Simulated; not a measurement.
Results of a calculation; reference values are marked as such.
Pa43+, configuration [Kr] 4d10 4f2.

Level of theory: Dirac Kohn-Sham, LB94 model potential, spin-unpolarised, spherical densities, finite nucleus; open shells fill j = l - 1/2 first; Fermi nuclear charge, rms radius 5.6995 fm (a radial shooting solver on a logarithmic mesh with Libxc functionals).

Energy parts (hartree):
| part | energy |
|---|---|
| kinetic | 32082.8250 |
| electron-nucleus | -64022.1741 |
| Hartree | 6188.3863 |
(The LB94 potential has no energy functional, so no total or exchange-correlation energy is given.)

Orbitals (lengths in bohr, moments of r in powers of bohr):
orbital  occ.  eigenvalue (hartree)      <r>
1s1/2       2             -4220.827  0.01386
2s1/2       2             -842.0534  0.05741
2p1/2       2             -815.4709  0.04649
2p3/2       4             -681.2843  0.05659
3s1/2       2             -263.0652   0.1487
3p1/2       2             -250.8177   0.1396
3p3/2       4             -219.6400   0.1572
3d3/2       4             -199.8925   0.1357
3d5/2       6             -193.5155   0.1409
4s1/2       2             -111.2827   0.3096
4p1/2       2             -105.7898   0.3055
4p3/2       4             -96.46072   0.3349
4d3/2       4             -87.68979   0.3242
4d5/2       6             -85.82874   0.3323
4f5/2       2             -75.16464   0.3038
4f7/2       0             -74.60618   0.3073

The highest occupied level is 4f5/2 at -2045.3 eV. The electron density at the nucleus is 5.722e+06 e/bohr^3. The density falls to 0.001 e/bohr^3 at r = 0.95 bohr. Summed over all electrons, <r^2> = 2.852 bohr^2, which gives a Langevin (diamagnetic) susceptibility term of -2.26 x 10^-6 cm^3/mol. For comparison, the ionisation energy in NIST's Atomic Spectra Database is 2060 eV (theoretical). In exact Kohn-Sham theory the highest level is minus the ionisation energy, but local and semilocal functionals leave it too shallow, through self-interaction and a potential that decays too fast; potentials with the right tail come closer.

Beside tabulated values, note that spin-unpolarised runs miss the spin-polarisation part of the exchange energy of open shells.

Time and hardware: the run behind this needed 0.12 s of wall time on one thread (processor not recorded).
